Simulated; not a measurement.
A short molecular-dynamics run on TiCp2(OMe) (C₁₁H₁₃OTi).

```yaml
crystal:
  periodic: [false, false, false]
  atoms:
    - {symbol: Ti, position_ang: [0.012080, -0.003992, -0.131871]}
    - {symbol: C, position_ang: [0.533352, 0.494245, 2.150498]}
    - {symbol: C, position_ang: [-0.020691, -0.808349, 2.122413]}
    - {symbol: C, position_ang: [-1.360585, -0.712207, 1.658556]}
    - {symbol: C, position_ang: [-1.635616, 0.663441, 1.426154]}
    - {symbol: C, position_ang: [-0.457321, 1.409831, 1.703340]}
    - {symbol: H, position_ang: [1.561180, 0.746957, 2.414763]}
    - {symbol: H, position_ang: [0.506158, -1.733287, 2.361383]}
    - {symbol: H, position_ang: [-2.060361, -1.539633, 1.534269]}
    - {symbol: H, position_ang: [-2.582333, 1.074366, 1.077313]}
    - {symbol: H, position_ang: [-0.344898, 2.491631, 1.621093]}
    - {symbol: C, position_ang: [0.171657, -0.070287, -2.488027]}
    - {symbol: C, position_ang: [-0.048900, 1.285078, -2.127345]}
    - {symbol: C, position_ang: [-1.358388, 1.377712, -1.578312]}
    - {symbol: C, position_ang: [-1.930615, 0.083282, -1.581453]}
    - {symbol: C, position_ang: [-0.978714, -0.822150, -2.128190]}
    - {symbol: H, position_ang: [1.100748, -0.479537, -2.882078]}
    - {symbol: H, position_ang: [0.651990, 2.109836, -2.263102]}
    - {symbol: H, position_ang: [-1.826705, 2.285478, -1.195454]}
    - {symbol: H, position_ang: [-2.917809, -0.182787, -1.201572]}
    - {symbol: H, position_ang: [-1.118051, -1.894720, -2.269979]}
    - {symbol: O, position_ang: [1.702098, -0.689889, -0.237459]}
    - {symbol: C, position_ang: [2.844314, -1.165201, 0.373888]}
    - {symbol: H, position_ang: [2.755946, -1.201322, 1.481141]}
    - {symbol: H, position_ang: [3.718218, -0.528649, 0.132572]}
    - {symbol: H, position_ang: [3.083247, -2.189858, 0.027457]}
basis:
  gaussian: {orbitals: def2-SVP}
magnetization: {spin_polarized: false, initial_magnetization: 1}
hamiltonian: {xc: {name: r2SCAN}, dispersion: d4}
md: {timestep: 2 fs, n_steps: 25, ensemble: nvt_langevin, temperature: 500, initial_velocities: maxwell_boltzmann, friction: 0.01, seed: 127}
scf: {omitted_lower_state_checks: [starts]}
```

```sh
$ dft run in.yaml --threads 2 --pin off --events-out ev --progress --plain --max-ram 32768MiB --backend cuda --devices 0, --max-vram 18GiB
```

```
step  time (fs)  potential energy (eV)  kinetic (eV)  T (K)
   0        0.0            -36762.4877        1.6158    481
   1        2.0            -36761.9366        1.2105    360
   2        4.0            -36761.8204        0.9705    289
   3        6.0            -36761.3877        0.6328    188
   4        8.0            -36761.2906        0.6083    181
   5       10.0            -36761.6982        0.9691    288
   6       12.0            -36761.5203        0.9173    273
   7       14.0            -36761.9370        1.1855    353
   8       16.0            -36761.6987        1.0251    305
   9       18.0            -36761.6807        1.0691    318
  10       20.0            -36761.6897        1.0508    313
  11       22.0            -36761.4810        0.9502    283
  12       24.0            -36761.6199        1.0908    325
  13       26.0            -36761.3892        1.0036    299
  14       28.0            -36761.5591        1.0913    325
  15       30.0            -36761.3573        0.9221    274
  16       32.0            -36761.4445        1.0104    301
  17       34.0            -36761.5176        1.0528    313
  18       36.0            -36761.2859        0.9629    287
  19       38.0            -36761.5680        1.2605    375
  20       40.0            -36761.2004        0.9844    293
  21       42.0            -36761.5528        1.2464    371
  22       44.0            -36761.5344        1.2180    362
  23       46.0            -36761.3949        1.2207    363
  24       48.0            -36761.4146        1.2506    372
  25       50.0            -36760.8664        0.8716    259
```

Velocities are drawn at the set temperature; a run this short doesn't reach equilibrium. Under Langevin dynamics the printed temperature counts 3N degrees of freedom, so it starts below the set value.

With spin_polarized false and unpaired electrons the run is restricted open-shell.

Frames (Å, forces in eV/Å):

```xyz
26
time=0.0 fs
Ti    0.012   -0.004   -0.132   -0.001   -0.001   -0.003
C     0.533    0.494    2.150   -0.002   -0.008    0.000
C    -0.021   -0.808    2.122    0.001    0.009    0.003
C    -1.361   -0.712    1.659    0.002   -0.003   -0.001
C    -1.636    0.663    1.426   -0.001   -0.002   -0.003
C    -0.457    1.410    1.703    0.004    0.002   -0.004
H     1.561    0.747    2.415    0.000   -0.002   -0.001
H     0.506   -1.733    2.361    0.002    0.000    0.000
H    -2.060   -1.540    1.534    0.001    0.000    0.000
H    -2.582    1.074    1.077   -0.001    0.000    0.002
H    -0.345    2.492    1.621    0.000    0.000    0.001
C     0.172   -0.070   -2.488    0.002    0.000    0.003
C    -0.049    1.285   -2.127   -0.004    0.003    0.000
C    -1.358    1.378   -1.578    0.004   -0.005   -0.002
C    -1.931    0.083   -1.581    0.004    0.002    0.000
C    -0.979   -0.822   -2.128   -0.003    0.001    0.004
H     1.101   -0.480   -2.882   -0.001    0.001    0.000
H     0.652    2.110   -2.263    0.000    0.000    0.001
H    -1.827    2.285   -1.195    0.000    0.000   -0.002
H    -2.918   -0.183   -1.202    0.001   -0.001   -0.001
H    -1.118   -1.895   -2.270    0.000    0.000    0.000
O     1.702   -0.690   -0.237    0.002    0.002    0.004
C     2.844   -1.165    0.374   -0.009    0.006   -0.005
H     2.756   -1.201    1.481    0.000    0.000    0.003
H     3.718   -0.529    0.133    0.002    0.003    0.000
H     3.083   -2.190    0.027   -0.003   -0.005    0.001
26
time=6.0 fs
Ti    0.002   -0.012   -0.138   -0.574    0.018    0.116
C     0.512    0.488    2.150   -0.090    2.868   -0.847
C    -0.033   -0.763    2.142    0.954   -2.173    0.250
C    -1.330   -0.688    1.657   -2.755   -0.202   -0.714
C    -1.623    0.702    1.379   -2.604   -1.667   -0.320
C    -0.486    1.391    1.668    1.441    1.708    0.030
H     1.504    0.876    2.194    1.156   -0.327    0.625
H     0.549   -1.673    2.302   -0.227   -0.136    0.221
H    -2.080   -1.502    1.561    0.611    0.333    0.073
H    -2.588    1.136    0.988    1.030   -0.617    0.513
H    -0.397    2.447    1.431    0.393    0.301    0.336
C     0.209   -0.054   -2.444   -0.606   -1.604   -0.200
C    -0.015    1.288   -2.115   -0.558    1.056    0.852
C    -1.368    1.369   -1.578    0.824   -1.072   -0.485
C    -1.977    0.067   -1.596    0.219    0.131   -0.053
C    -0.963   -0.867   -2.128   -0.401    2.230    0.390
H     1.160   -0.511   -2.741   -0.194    0.264   -0.116
H     0.734    2.132   -2.148   -0.844   -0.891   -0.082
H    -1.800    2.247   -1.126   -0.277    0.456    0.023
H    -3.054   -0.081   -1.192    1.954   -0.224   -0.793
H    -1.069   -1.920   -2.364   -0.081   -0.213    0.129
O     1.670   -0.682   -0.244    2.521   -0.594    1.534
C     2.866   -1.183    0.438   -0.844   -0.213   -1.288
H     2.764   -1.416    1.546   -0.006    1.250   -0.622
H     3.814   -0.593    0.110   -1.501   -0.734    0.845
H     2.959   -2.225    0.081    0.460    0.050   -0.417
26
time=12.0 fs
Ti   -0.012   -0.023   -0.142    0.238   -0.222    0.321
C     0.500    0.552    2.128    1.740    0.308   -0.356
C    -0.033   -0.772    2.188   -0.307    1.128   -1.138
C    -1.364   -0.656    1.643    0.186   -1.581    0.832
C    -1.663    0.678    1.351    1.749   -0.140    0.848
C    -0.493    1.426    1.627   -0.013    1.332   -0.640
H     1.590    0.884    2.136   -1.304   -0.646    0.547
H     0.536   -1.696    2.329   -0.204    0.108    0.236
H    -2.044   -1.495    1.582   -0.322   -0.237   -0.120
H    -2.538    1.090    0.967   -1.787    0.539   -0.627
H    -0.385    2.502    1.344    0.101   -0.745    0.540
C     0.237   -0.058   -2.421   -0.876   -1.260   -0.160
C    -0.008    1.302   -2.094   -1.561   -2.011    0.590
C    -1.359    1.335   -1.579    0.164    1.427    0.234
C    -1.984    0.064   -1.632    5.444    0.177   -1.654
C    -0.963   -0.877   -2.118    0.447    1.294   -0.363
H     1.214   -0.486   -2.728   -0.661    0.276    0.096
H     0.733    2.063   -2.109    0.533    1.002   -0.063
H    -1.788    2.252   -1.095    0.127   -0.772   -0.638
H    -2.943   -0.088   -1.363   -3.478   -0.941    1.122
H    -1.040   -1.967   -2.363   -0.126    0.959    0.359
O     1.698   -0.679   -0.211    0.921   -0.029    1.059
C     2.841   -1.216    0.461   -2.859   -1.122   -1.408
H     2.775   -1.333    1.537   -0.451    0.123    0.778
H     3.711   -0.693    0.236    1.965    1.574   -0.574
H     2.959   -2.206    0.012    0.334   -0.544    0.180
26
time=18.0 fs
Ti   -0.029   -0.034   -0.139    1.184   -0.300    0.512
C     0.497    0.615    2.106   -1.826   -2.633    0.058
C    -0.045   -0.756    2.202   -1.137    2.698   -1.471
C    -1.389   -0.674    1.651    1.041   -0.919    0.937
C    -1.686    0.657    1.345    0.003    1.800   -0.471
C    -0.497    1.482    1.578   -0.628   -2.190    0.217
H     1.522    0.767    2.315    1.266    0.771    0.284
H     0.467   -1.671    2.456    0.346   -0.228    0.180
H    -2.068   -1.517    1.536   -0.120   -0.058    0.059
H    -2.657    1.027    0.927    0.867   -0.305    0.430
H    -0.367    2.519    1.383   -0.049    1.070   -0.145
C     0.250   -0.090   -2.404   -1.547    0.690    0.287
C    -0.017    1.278   -2.066    1.031   -0.654   -0.118
C    -1.335    1.316   -1.580   -0.336    1.220   -0.047
C    -1.925    0.058   -1.680   -2.338   -1.348    0.677
C    -0.950   -0.853   -2.122    1.536    0.487   -0.757
H     1.195   -0.446   -2.734    0.807   -0.557   -0.296
H     0.729    2.093   -2.099   -0.464   -0.264   -0.007
H    -1.809    2.190   -1.165   -0.302    0.447    0.037
H    -3.020   -0.228   -1.420    1.957    0.584   -0.251
H    -1.013   -1.912   -2.299   -0.348   -0.560   -0.054
O     1.751   -0.691   -0.151   -2.133    0.677   -1.197
C     2.784   -1.252    0.457    3.325    0.331    1.659
H     2.670   -1.207    1.607    0.116   -0.770   -0.987
H     3.805   -0.643    0.343   -1.582   -0.707   -0.158
H     3.093   -2.282    0.060   -0.668    0.718    0.623
26
time=24.0 fs
Ti   -0.032   -0.049   -0.136    1.584   -0.129    0.596
C     0.472    0.629    2.090    0.441   -0.513    1.089
C    -0.067   -0.685    2.175    0.367   -0.974    0.597
C    -1.391   -0.699    1.681   -0.233    1.095   -0.447
C    -1.674    0.666    1.337   -0.798    0.180   -0.563
C    -0.513    1.511    1.547   -0.124   -0.419    0.377
H     1.482    0.832    2.529   -0.783    0.239   -0.776
H     0.423   -1.583    2.614   -0.002    0.675   -0.468
H    -2.109   -1.525    1.521    0.502    0.272    0.337
H    -2.665    0.909    0.896    0.708    0.365    0.291
H    -0.368    2.618    1.461   -0.423   -0.998   -0.157
C     0.253   -0.119   -2.394    1.839    0.659   -0.831
C     0.004    1.238   -2.048    1.369    1.378   -0.194
C    -1.316    1.326   -1.579   -1.038    0.040   -0.502
C    -1.886    0.046   -1.730   -2.979    0.235    1.802
C    -0.917   -0.827   -2.130    0.681   -1.789   -0.889
H     1.223   -0.501   -2.779   -0.680    0.128    0.412
H     0.709    2.112   -2.098   -0.515   -0.964   -0.038
H    -1.886    2.189   -1.260    0.158    0.411    0.142
H    -2.917   -0.316   -1.423    1.133    0.752   -0.301
H    -1.065   -1.881   -2.216   -0.018   -0.899   -0.312
O     1.755   -0.683   -0.115   -2.221    0.029   -1.573
C     2.793   -1.282    0.499   -0.637    0.159    1.196
H     2.588   -1.276    1.564    0.285   -0.200    1.167
H     3.671   -0.726    0.339    1.882    1.168   -0.197
H     3.085   -2.301    0.264   -0.498   -0.901   -0.756
26
time=30.0 fs
Ti   -0.031   -0.066   -0.129    1.020    0.237    0.247
C     0.440    0.630    2.096    1.084    3.006    0.799
C    -0.079   -0.621    2.152    1.158   -2.986    1.897
C    -1.380   -0.678    1.701   -0.748    1.600   -0.987
C    -1.675    0.674    1.320    0.563   -0.740    0.400
C    -0.528    1.501    1.538   -0.641    0.080    0.391
H     1.354    1.002    2.600   -0.153   -0.479   -0.686
H     0.438   -1.417    2.677    0.211   -0.515   -0.248
H    -2.031   -1.526    1.614   -0.389   -0.503    0.054
H    -2.619    0.905    0.928   -1.420    0.889   -0.699
H    -0.460    2.605    1.552   -0.086   -0.534   -0.432
C     0.294   -0.101   -2.406    0.622   -1.832   -0.721
C     0.061    1.220   -2.040   -2.225   -0.242    0.400
C    -1.309    1.335   -1.586   -0.326    0.510   -0.568
C    -1.891    0.054   -1.741    2.550    0.815    0.012
C    -0.892   -0.854   -2.161   -0.737   -1.490    0.066
H     1.244   -0.555   -2.757   -0.482    0.481    0.323
H     0.725    2.008   -2.137    1.564    1.760   -0.116
H    -1.877    2.253   -1.259    0.879   -0.882   -0.309
H    -2.824   -0.261   -1.457   -2.693   -0.586    0.809
H    -1.135   -1.970   -2.164    0.831    1.421   -0.467
O     1.720   -0.679   -0.116    0.874   -1.185    0.733
C     2.816   -1.312    0.577   -1.096    0.198   -0.044
H     2.621   -1.372    1.723    0.500    0.585   -1.355
H     3.769   -0.739    0.290   -0.928   -0.910    0.681
H     2.893   -2.427    0.309    0.069    1.304   -0.183
26
time=36.0 fs
Ti   -0.023   -0.086   -0.117    0.483    0.503   -0.232
C     0.437    0.688    2.113   -0.935   -0.645   -0.100
C    -0.053   -0.626    2.173   -0.300    0.705    0.246
C    -1.393   -0.635    1.669    0.802   -2.024    0.931
C    -1.681    0.674    1.307   -3.165    1.233   -1.031
C    -0.561    1.478    1.530    0.340    0.065    0.632
H     1.351    1.063    2.487    1.320    0.275    0.265
H     0.492   -1.406    2.646    0.358   -1.128    0.145
H    -1.974   -1.567    1.738   -0.298    0.564   -0.399
H    -2.676    1.074    0.906    1.412   -0.711    0.532
H    -0.520    2.531    1.570   -0.057    1.483   -0.587
C     0.334   -0.103   -2.427   -2.402   -0.921    0.664
C     0.105    1.225   -2.026   -0.050    1.512   -0.332
C    -1.297    1.347   -1.617    2.170   -1.131   -1.074
C    -1.877    0.081   -1.739   -1.971   -1.892    0.799
C    -0.882   -0.898   -2.177    0.612    3.941    0.455
H     1.270   -0.502   -2.708    1.169   -0.511   -0.376
H     0.875    2.066   -2.144   -1.216   -1.131    0.342
H    -1.747    2.241   -1.288   -0.709    1.168    0.485
H    -2.993   -0.184   -1.390    2.596    0.552   -0.861
H    -1.020   -1.935   -2.241   -0.192   -1.656   -0.383
O     1.694   -0.689   -0.110    1.828   -0.815    1.615
C     2.798   -1.322    0.644   -1.073    1.604   -2.774
H     2.794   -1.309    1.711   -0.831    0.201    1.346
H     3.778   -0.891    0.367   -0.194    0.227   -0.296
H     2.772   -2.315    0.261    0.302   -1.465   -0.012
26
time=42.0 fs
Ti   -0.015   -0.101   -0.108    0.281    0.717   -0.255
C     0.435    0.744    2.141    0.492   -1.898    0.001
C    -0.023   -0.634    2.219   -0.587    0.260   -0.640
C    -1.388   -0.628    1.638    0.784   -1.244    1.508
C    -1.748    0.687    1.288    1.861    0.108    0.616
C    -0.589    1.478    1.527   -0.321    2.141    0.214
H     1.455    1.132    2.356   -0.667   -0.316   -0.030
H     0.559   -1.586    2.508   -0.933    1.631   -0.336
H    -2.048   -1.492    1.742   -0.055   -0.033   -0.368
H    -2.626    1.142    0.894   -1.021   -0.161   -0.338
H    -0.563    2.591    1.439    0.033   -0.791   -0.248
C     0.339   -0.130   -2.437    0.667    0.876    0.641
C     0.127    1.243   -2.022   -0.642   -1.422   -0.510
C    -1.254    1.345   -1.661    0.828    1.978    0.549
C    -1.853    0.097   -1.723    2.323   -0.946   -0.891
C    -0.863   -0.878   -2.173    0.349   -0.129   -0.497
H     1.392   -0.443   -2.683   -1.307   -0.267    0.087
H     0.882    2.018   -2.049    0.105    0.335   -0.023
H    -1.715    2.298   -1.275    0.262   -1.023   -0.409
H    -2.841   -0.028   -1.444   -2.250   -0.818    0.541
H    -0.947   -1.979   -2.416   -0.296    1.267    0.439
O     1.704   -0.714   -0.075    0.554    0.000    0.672
C     2.736   -1.303    0.652    0.168   -1.107   -0.434
H     2.725   -1.198    1.792   -0.566   -0.285   -1.024
H     3.753   -0.963    0.386   -0.076    0.606   -0.345
H     2.763   -2.378    0.281    0.014    0.523    1.078
26
time=50.0 fs
Ti    0.001   -0.108   -0.103   -0.196    1.064    0.029
C     0.410    0.748    2.155    0.706    0.649   -0.831
C    -0.057   -0.580    2.255   -1.431   -1.097   -1.432
C    -1.371   -0.654    1.641   -0.727    2.454    0.209
C    -1.762    0.713    1.279    3.143   -1.970    1.416
C    -0.631    1.541    1.535   -0.074    0.031   -0.755
H     1.482    1.090    2.277   -1.226   -0.377    0.101
H     0.452   -1.549    2.310    0.538    0.440    0.878
H    -2.152   -1.398    1.565    0.293   -0.907    0.279
H    -2.681    0.983    0.872   -1.682    0.626   -0.814
H    -0.575    2.550    1.070    0.287   -0.314    0.919
C     0.343   -0.101   -2.421    2.167   -1.119   -0.259
C     0.138    1.233   -2.051    0.650   -0.124   -0.136
C    -1.192    1.381   -1.710   -2.367    0.091    1.759
C    -1.793    0.083   -1.715    3.840    1.606   -1.233
C    -0.814   -0.834   -2.167   -1.588   -2.434   -1.177
H     1.332   -0.551   -2.656   -0.640    0.360   -0.036
H     0.924    1.922   -1.912    0.945    1.242   -0.228
H    -1.731    2.259   -1.263    0.721   -0.531   -0.592
H    -2.750   -0.081   -1.488   -4.206   -0.970    0.962
H    -1.051   -1.903   -2.536    0.575    1.607    0.928
O     1.709   -0.729   -0.015   -2.530    0.255   -2.439
C     2.678   -1.310    0.637    3.622   -0.348    1.857
H     2.448   -1.102    1.720    1.203   -0.181    0.051
H     3.726   -0.841    0.278   -1.625   -1.010    1.092
H     2.799   -2.451    0.601   -0.399    0.956   -0.549
```

Hardware: 2 threads of AMD EPYC 7R13 on a shared host and a share (18 GiB) of an NVIDIA H100 80GB HBM3. Wall time 3.5 min, peak host memory 1.1 GiB.
